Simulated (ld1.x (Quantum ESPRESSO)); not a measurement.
## Logarithmic derivatives: Fe (Z = 26), PAW

| Property | Result |
| --- | --- |
| Element | Fe |
| Generator | ld1.x (Quantum ESPRESSO) 7.5 |
| Type | PAW |
| Functional | PW91 |
| Relativity | non-relativistic |
| Frozen core | [Ne] |
| Valence charge | 16 |
| Reference configuration | 3s2 3p6 3d6 4s2 4p0 |
| Partial waves | 3s (bound): rcut 1.10, rcutus 1.45 bohr; 4s (bound): rcut 1.10, rcutus 1.45 bohr; 3p (bound): rcut 1.20, rcutus 1.35 bohr; 4p (bound, empty): rcut 1.20, rcutus 1.35 bohr; 3d (bound): rcut 1.00, rcutus 1.15 bohr; 3d channel at 0.05 Ry: rcut 1.00, rcutus 1.15 bohr |
| Local potential | all-electron potential smoothed inside 1.05 bohr (lloc = -1) |
| Core correction | Bessel-smoothed model core inside 0.70 bohr |
| Augmentation charge | GAUSS, radius 0.90 bohr |

The phase is arctan(r·u′/u) with u = r·R(r), unwrapped; energies in Ry, scanned from -9 to 5 Ry. A pole is an energy at which the radial function vanishes at the test radius. The pseudo phase is shifted by a multiple of π to meet the all-electron one at the reference energy, and phase errors are pseudo minus all-electron; the curves can meet again beyond the range given. Levels narrower than the energy grid can be missing from the lists of poles.

```tsv
channel	radius (bohr)	reference energy (Ry)	poles, all-electron	poles, pseudo	unbroken range about the reference energy with phases within 0.05 rad	phase error 1 Ry above the reference energy (rad)
s	1.60	-0.39	-6.33	-6.33	the whole range	+0.000
p	1.60	-0.10	-3.79	-3.80	below 3.2	-0.001
d	1.60	-0.58	0.43	0.43	the whole range	+0.000
```

The ghost test of this file was not conclusive. Its overlap operator is not positive definite in a basis up to 400 Ry (lowest eigenvalue p -0.73), so the file is unfit for use: the generalised eigenproblem breaks down once the basis is large enough, and its test numbers describe a broken file.

Phases in the d channel:

```tsv
E (Ry)	all-electron	pseudo
-9.00	1.363	1.363
-8.76	1.360	1.360
-8.52	1.357	1.357
-8.28	1.353	1.354
-8.04	1.350	1.350
-7.80	1.347	1.347
-7.56	1.343	1.343
-7.32	1.339	1.339
-7.08	1.335	1.335
-6.84	1.330	1.331
-6.60	1.326	1.326
-6.36	1.321	1.321
-6.12	1.315	1.316
-5.88	1.310	1.310
-5.64	1.304	1.304
-5.40	1.297	1.297
-5.16	1.290	1.290
-4.92	1.282	1.282
-4.68	1.273	1.273
-4.44	1.264	1.264
-4.20	1.253	1.253
-3.96	1.241	1.241
-3.72	1.228	1.228
-3.48	1.212	1.212
-3.24	1.194	1.194
-3.00	1.172	1.172
-2.76	1.146	1.146
-2.52	1.113	1.113
-2.28	1.071	1.071
-2.04	1.014	1.014
-1.80	0.934	0.934
-1.56	0.811	0.811
-1.32	0.605	0.605
-1.08	0.237	0.237
-0.84	-0.334	-0.334
-0.60	-0.863	-0.863
-0.36	-1.182	-1.182
-0.12	-1.362	-1.362
0.12	-1.475	-1.475
0.36	-1.552	-1.552
0.60	-1.608	-1.608
0.84	-1.653	-1.653
1.08	-1.690	-1.690
1.32	-1.723	-1.723
1.56	-1.752	-1.752
1.80	-1.780	-1.780
2.04	-1.807	-1.807
2.28	-1.834	-1.834
2.52	-1.862	-1.861
2.76	-1.891	-1.890
3.00	-1.921	-1.921
3.24	-1.955	-1.954
3.48	-1.993	-1.991
3.72	-2.036	-2.033
3.96	-2.085	-2.082
4.20	-2.143	-2.138
4.44	-2.213	-2.206
4.68	-2.298	-2.288
4.92	-2.403	-2.388
```

Time and hardware: the calculation behind this took 1.5 s (wall time) on one thread (processor not recorded).
